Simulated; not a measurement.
Q: Species: Bk+. Configuration: [Rn] 5f9 7p1 (not the ground configuration). Calculated with a radial shooting solver on a logarithmic mesh with Libxc functionals: scalar-relativistic Kohn-Sham, BLYP, spin-polarised, spherical densities, finite nucleus; open shells are filled with parallel spins first (spin-orbit coupling, left out, can overturn this in heavy ions); Fermi nuclear charge, rms radius 5.82 fm (estimated from 0.836 A^(1/3) + 0.57 fm). Some entries of the table are withheld. Estimate them.

orbital  occ.  eigenvalue (hartree)  <r> (bohr)  r(max) (bohr)
1s up       1             -4853.715     0.01260       0.007360
1s down     1             -4853.715     0.01260       0.007360
2s up       1             -926.7030     0.05284        0.04444
2s down     1             -926.7023     0.05284        0.04444
2p up       3             -755.2227     0.04999        0.03857
2p down     3             -755.2219     0.04999        0.03857
3s up       1             -238.1209      0.1365         0.1262
3s down     1             -238.0989      0.1365         0.1262
3p up       3             -191.0959      0.1419         0.1303
3p down     3             -191.0726      0.1419         0.1303
3d up       5             -153.4721      0.1295         0.1068
3d down     5             -153.4537      0.1295         0.1068
4s up       1             -62.69108      0.2939         0.2803
4s down     1             -62.67672      0.2939         0.2803
4p up       3             -47.35729      0.3188         0.3021
4p down     3             -47.34534      0.3188         0.3021
4d up       5             -33.04392      0.3298         0.3047
4d down     5             -33.03062      0.3298         0.3047
4f up       7             -18.29630      0.3215         0.2618
4f down     7             -18.27514      0.3214         0.2619
5s up       1             -14.45146      0.6017         0.5745
5s down     1             -14.38275      0.6006         0.5738
5p up       3              -9.59450      0.6803         0.6412
5p down     3              -9.50612      0.6789         0.6402
5d up       5              -4.78876      0.7901         0.7181
5d down     5              -4.68446      0.7887         0.7165
6s up       1              -2.32578       1.325          1.210
6s down     1              -2.23110       1.335          1.214
6p up       3                   (1)       1.669          1.466
6p down     3                   (2)       1.695          1.478
5f up       7              -0.46049       1.219         0.8979
5f down     2              -0.36151       1.264         0.8978
7p up       1              -0.22502         (3)          4.281
7p down     0              -0.19994         (4)          4.235

A: 
(1) 6p up eigenvalue (hartree): -1.19155
(2) 6p down eigenvalue (hartree): -1.12355
(3) 7p up <r> (bohr): 4.821
(4) 7p down <r> (bohr): 4.865

Timing: the calculation behind this took 0.48 s of wall time on one thread (processor not recorded).
